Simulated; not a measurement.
Results of a calculation; reference values are marked as such.
Tb+, 64 electrons, occupied as [Kr] 4d10 4f9 5s1 5p6 6s2 (not the ground configuration). Level of theory: scalar-relativistic Kohn-Sham, OLYP, spin-unpolarised, spherical densities, point nucleus (a radial shooting solver on a logarithmic mesh with Libxc functionals).

Local quantities along the radius. ELF = 1/(1 + alpha^2) is the electron localisation function; alpha = (tau - tau_W)/tau_unif compares the Pauli kinetic energy density with that of the uniform gas; r v_xc is r times the local exchange-correlation potential (hartree bohr); 4 pi r^2 rho is in e/bohr. tau is taken from the large components.

r (bohr)    ELF    alpha    r v_xc  4 pi r^2 rho
0.001053  0.999  0.02391  -0.09729         4.789
0.001438  0.999  0.02497   -0.1160         7.885
0.001981  0.999  0.02716   -0.1450         12.90
0.002706  0.999  0.03093   -0.1826         20.32
0.003697  0.999  0.03743   -0.2297         30.91
0.00505   0.998  0.04897   -0.2861         44.85
0.0069    0.995  0.07076   -0.3503         61.09
0.009426  0.987   0.1161   -0.4177         76.45
0.01298   0.952   0.2258   -0.4800         86.01
0.01773   0.801   0.4977   -0.5178         85.39
0.02423   0.466    1.071   -0.5244         78.53
0.0331    0.330    1.424   -0.5828         78.89
0.04522   0.538   0.9272   -0.7300         96.37
0.06177   0.738   0.5956   -0.8728         114.9
0.08507   0.619   0.7850   -0.9378         105.7
0.1162    0.342    1.386   -0.9422         87.33
0.1588    0.560   0.8862    -1.123         97.66
0.2169    0.738   0.5953    -1.262         95.11
0.2963    0.351    1.359    -1.096         54.86
0.4048    0.385    1.264    -1.204         46.23
0.5575    0.723   0.6197    -1.413         50.97
0.7616    0.504   0.9924    -1.301         29.64
1.041     0.305    1.509    -1.110         14.46
1.422     0.499    1.001    -1.122         8.813
1.942     0.347    1.373   -0.8991         3.785
2.674     0.133    2.548   -0.6469         1.348
3.654     0.648   0.7365   -0.7122        0.7350
4.991     0.977   0.1543   -0.4436        0.2477
6.819     0.997  0.05679   -0.5334       0.03538
9.316     0.996  0.06400   -0.2690      0.001379

On this mesh the ELF has minima near r = 0.033, 0.12, 0.35, 1.0, 2.7 bohr, which separate the shells, and maxima near 0.062 (0.74), 0.22 (0.74), 0.56 (0.72), 1.4 (0.50).

The calculation behind this took 0.16 s of wall time on one thread of Arm Neoverse V2. The host was shared with other jobs, which can slow a run.
